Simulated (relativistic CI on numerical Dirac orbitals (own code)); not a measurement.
# One change at a time: Fr⁵⁹⁺

Base calculation: Dirac-Coulomb-Breit CI, KLI orbitals optimised for each configuration, model QED (radiative potential, 1s self-energy scaled to tabulated hydrogen-like ionisation energies), unscaled Slater integrals.

Configuration list (outside the closed core [Ne]): 3s2 3p6 3d10, 3s2 3p6 3d9 4s, 3s2 3p6 3d9 4p, 3s2 3p6 3d9 4d, 3s2 3p5 3d10 4s, 3s2 3p6 3d9 4f, 3s2 3p5 3d10 4p, 3s2 3p6 3d8 4s2, 3s2 3p5 3d10 4d, 3s2 3p6 3d8 4s 4p, 3s 3p6 3d10 4s, 3s2 3p6 3d9 5s, 3s2 3p5 3d10 4f, 3s2 3p6 3d8 4p2, 3s2 3p6 3d8 4s 4d, 3s2 3p6 3d9 5p. Levels of other configurations are missing.

The lowest level and the first level of each name with at least 55 % of one term (blank where a level has no safe partner in the second run):

```tsv
Level	Base (eV)	Shift (eV)
3s2 3p6 3d10 1S_0	0.00	0.00
3s2 3p6 3d9 4s 3D_3	2362.57	+1.91
3s2 3p6 3d9 4s 1D_2	2365.02	+1.78
3s2 3p6 3d9 4s 3D_1	2507.71	+4.36
3s2 3p6 3d9 4s 3D_2	2509.17	+4.54
3s2 3p6 3d9 4p 3F°_2	2637.66	+2.33
3s2 3p6 3d9 4p 3F°_4	2735.38	+2.19
3s2 3p6 3d9 4p 1P°_1	2739.19	+1.87
3s2 3p6 3d9 4p 3D°_3	2741.95	+1.92
3s2 3p6 3d9 4p 3P°_0	2876.67	+4.24
3s2 3p6 3d9 4d 1P_1	2973.38	+3.96
3s2 3p6 3d9 4d 3G_5	2975.48	+4.25
3s2 3p6 3d9 4d 3D_3	2980.75	+3.74
3s2 3p6 3d9 4d 3F_4	2983.13	+3.80
3s2 3p5 3d10 4s 3P°_2	2990.97	+6.28
3s2 3p5 3d10 4s 1P°_1	2995.25	+6.30
3s2 3p6 3d9 4d 3P_0	3009.51	+3.37
3s2 3p6 3d9 4d 3G_3	3070.56	+5.75
3s2 3p6 3d9 4d 3F_2	3077.90	+5.30
3s2 3p6 3d9 4d 1S_0	3121.83	+4.48
3s2 3p6 3d9 4f 3P°_0	3165.38	+3.29
3s2 3p6 3d9 4f 3P°_1	3169.77	+3.87
```

At this charge energies of transitions that change n are usually good to better than 1 %, and those within a shell (Δn = 0) to a few per cent.

**Question.** One thing was changed in a second run, which moved the levels as shown. Which?
A. configuration mixing switched off
B. Breit term removed
C. QED terms removed

**Answer.** B. Breit term removed. The Breit term mainly narrows fine-structure intervals, so removing it widens them.

LS names give the leading component of a level, which can be under half, so a name can repeat, a term be missing and a line seem to break the LS rules.

Run times: of two timed runs behind this, the shorter needed 0.54 s of wall time and the longer 0.98 s, on one thread (processor not recorded).
